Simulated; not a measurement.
Values are calculated unless marked as measured or tabulated.
Pa4+, configuration [Rn] 5f1. Level of theory: scalar-relativistic Kohn-Sham, SCAN, spin-polarised, spherical densities, finite nucleus; open shells are filled with parallel spins first (spin-orbit coupling, left out, can overturn this in heavy ions); meta-GGA in the generalised Kohn-Sham scheme; Fermi nuclear charge, rms radius 5.6995 fm (a radial shooting solver on a logarithmic mesh with Libxc functionals).

Unscreened Slater integrals over Kohn-Sham orbitals (hartree). They are taken over the spin-up orbitals.

F0(5f,5f): 0.65758
F2(5f,5f): 0.32958
F4(5f,5f): 0.21489
F6(5f,5f): 0.15748
F0(5f,6p): 0.55984
F2(5f,6p): 0.26371
G2(5f,6p): 0.18725
G4(5f,6p): 0.13773
F0(5f,6s): 0.62423
G3(5f,6s): 0.21149
F0(5f,5d): 0.77590
F2(5f,5d): 0.36106
F4(5f,5d): 0.22971
G1(5f,5d): 0.42027
G3(5f,5d): 0.25876
G5(5f,5d): 0.18425
F0(6p,6p): 0.51017
F2(6p,6p): 0.28167
F0(6p,6s): 0.54929
G1(6p,6s): 0.35030
F0(6p,5d): 0.61678
F2(6p,5d): 0.21278
G1(6p,5d): 0.065130
G3(6p,5d): 0.062165
F0(6s,6s): 0.60475
F0(6s,5d): 0.70957
G2(6s,5d): 0.12506
F0(5d,5d): 0.99541
F2(5d,5d): 0.52817
F4(5d,5d): 0.35953

Derived for the open shells (J is the average intra-shell exchange parameter used in DFT+U). 5f: F4/F2 = 0.652, F6/F2 = 0.478, J = (286 F2 + 195 F4 + 250 F6)/6435 = 0.02728 hartree.

Time and hardware: the run behind this took 0.44 s of wall time on one thread (processor not recorded).
